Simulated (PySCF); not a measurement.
Order these species by their calculated properties.

All species are isolated and taken at one optimised geometry, non-relativistic unless stated; the electronic structure was computed with PySCF and density fitting.

Dipoles, sizes and rotational constants follow the conformer. The torsions of the flexible species, by atom-mapped SMILES:
- `[OH:1][Si@@H:2]1[CH2:3][SiH2:4][C@@H:5]1[F:6]`: H–O1–Si2–C3 90°
- `[CH3:1][CH2:2][N:3]1[SiH2:4][NH:5][Si@@H:6]1[CH3:7]`: C1–C2–N3–Si4 -80°
- `[CH3:1][S@@:2](=[O:3])[C@@H:4]1[CH2:5][C:6](=[O:7])[O:8]1`: C1–S2–C4–C5 164°
- `[CH2:1]=[C:2]([C:3]([NH2:4])=[O:5])[S:6](=[O:7])(=[O:8])[OH:9]`: C1–C2–C3–N4 -162°, C1–C2–S6–O7 -2°, H–N4–C3–C2 3°, H–N4–C3–C2 180°, H–O9–S6–C2 105°
- `[CH3:1][O:2][C:3](=[S:4])[CH2:5][C:6](=[O:7])[OH:8]`: C1–O2–C3–S4 2°, O2–C3–C5–C6 89°, C3–C5–C6–O7 -64°, H–O8–C6–C5 -178°
- `[CH3:1][c:2]1[n:3]([CH:4]=[O:5])[cH:6][cH:7][n+:8]1[CH3:9]`: C2–N3–C4–O5 0°
- `[H]/[C:1]=[CH:2]\[SiH2:3][CH2:4][C:5]#[N:6]`: C1–C2–Si3–C4 0°, C2–Si3–C4–C5 180°

Question: Rank by HOMO–LUMO gap, highest first (PBE0/def2-SVPD at GFN2-xTB geometries).
A. `C[S@@](=O)[C@@H]1CC(=O)O1`
B. `COC(=S)CC(=O)O`
C. `CCN1[SiH2]N[Si@@H]1C`
D. `C=C(C(N)=O)S(=O)(=O)O`
E. `O[Si@@H]1C[SiH2][C@@H]1F`

Answer: E (7.16 eV), A (6.83 eV), C (6.17 eV), D (5.94 eV), B (5.08 eV).

Question: Rank by lowest singlet excitation, lowest first (TDDFT PBE0/def2-SVPD at GFN2-xTB geometries).
A. `O[Si@@H]1C[SiH2][C@@H]1F`
B. `CCN1[SiH2]N[Si@@H]1C`
C. `Cc1n(C=O)cc[n+]1C`
D. `C(C(O)=O)C(=S)OC`

Answer: D (3.34 eV), C (4.65 eV), B (4.84 eV), A (5.64 eV).

Question: Give the two extremes of that set as wavelengths.

Answer: `COC(=S)CC(=O)O`: 371 nm; `O[Si@@H]1C[SiH2][C@@H]1F`: 220 nm.

Question: Rank by electronic spatial extent ⟨r²⟩ about the centre of nuclear charge, highest first (PBE0/def2-SVPD at GFN2-xTB geometries).
A. `CCN1[SiH2]N[Si@@H]1C`
B. `O[Si@@H]1C[SiH2][C@@H]1F`
C. `O=S(O)(C(=C)C(N)=O)=O`
D. `Cc1n(C=O)cc[n+]1C`

Answer: A (1234 bohr²), C (1207 bohr²), D (1135 bohr²), B (862 bohr²).

Question: Rank by dipole moment, lowest first (PBE0/def2-SVPD at GFN2-xTB geometries).
A. `C=C(C(N)=O)S(=O)(=O)O`
B. `O[Si@@H]1C[SiH2][C@@H]1F`
C. `CCN1[SiH2]N[Si@@H]1C`
D. `O=C(O)CC(OC)=S`

Answer: C (0.51 D), D (1.04 D), A (1.27 D), B (1.49 D).

Question: Rank by lowest triplet excitation (Tamm–Dancoff), highest first (TDA PBE0/def2-SVPD at GFN2-xTB geometries).
A. `C=C(C(N)=O)S(=O)(=O)O`
B. `O[Si@@H]1C[SiH2][C@@H]1F`
C. `C1[C@H](OC1=O)[S@](=O)C`
D. `COC(=S)CC(=O)O`
E. `CCN1[SiH2]N[Si@@H]1C`

Answer: B (5.19 eV), C (4.80 eV), E (4.65 eV), A (3.91 eV), D (2.95 eV).

Question: By how much do the two ends of that ranking differ?

Answer: By 2.24 eV, between `O[Si@@H]1C[SiH2][C@@H]1F` and `COC(=S)CC(=O)O`.

Question: Rank by smallest rotational constant, lowest first (GFN2-xTB).
A. `C=C(C(N)=O)S(=O)(=O)O`
B. `C(N1[SiH2]N[Si@@H]1C)C`
C. `C(/[SiH2]CC#N)=[C]/[H]` [radical]
D. `O[Si@@H]1C[SiH2][C@@H]1F`
E. `COC(=S)CC(=O)O`

Answer: E (0.937 GHz), A (0.993 GHz), B (1.067 GHz), C (1.216 GHz), D (1.457 GHz).

Question: Give the two extremes of that set in cm⁻¹.

Answer: `COC(=S)CC(=O)O`: 0.0312 cm⁻¹; `O[Si@@H]1C[SiH2][C@@H]1F`: 0.0486 cm⁻¹.

Run times: 7 timed runs behind this (inputs of 12 to 19 atoms) needed 20 to 57 s of wall time each (median 36 s), on one thread of various AMD EPYC, Arm Neoverse and Intel Xeon processors. The hosts were shared, so the times are rough.
